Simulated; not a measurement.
The nobelium ion No100+, 2 electrons, occupied as [He] (the NIST ground configuration).

Calculated with a radial shooting solver on a logarithmic mesh with Libxc functionals: Dirac Kohn-Sham, relativistic LDA (MacDonald-Vosko exchange, VWN5 correlation), spin-unpolarised, spherical densities, finite nucleus; Fermi nuclear charge, rms radius 5.9 fm (estimated from 0.836 A^(1/3) + 0.57 fm).

Energy parts (eV):
total: -334598.69
kinetic: 488651.28
electron-nucleus: -827004.92
Hartree: 4536.34
exchange-correlation: -781.39

Orbitals (lengths in bohr, moments of r in powers of bohr; r(max) is where P^2 peaks):
| orbital | occ. | eigenvalue (eV) | r(max) | <r> | <1/r> |
|---|---|---|---|---|---|
| 1s1/2 | 2 | -164978.1 | 0.006661 | 0.01163 | 149.1 |
| 2s1/2 | 0 | -42741.13 | 0.04021 | 0.04611 | 40.54 |
| 2p1/2 | 0 | -42590.93 | 0.02734 | 0.03629 | 40.58 |
| 2p3/2 | 0 | -35408.86 | 0.03701 | 0.04699 | 27.01 |

The highest occupied level is 1s1/2 at -164978 eV. The density falls to 0.001 e/bohr^3 at r = 0.09 bohr. The electron density at the nucleus is 1.108e+07 e/bohr^3. Summed over all electrons, <r^2> = 0.0003855 bohr^2, which gives a Langevin (diamagnetic) susceptibility term of -0.000305 x 10^-6 cm^3/mol. For comparison, the ionisation energy in NIST's Atomic Spectra Database is 166050 eV (theoretical). In exact Kohn-Sham theory the highest level is minus the ionisation energy, but local and semilocal functionals leave it too shallow, through self-interaction and a potential that decays too fast; potentials with the right tail come closer.

Run time: the run behind this needed 0.02 s (wall time) on one thread (processor not recorded).
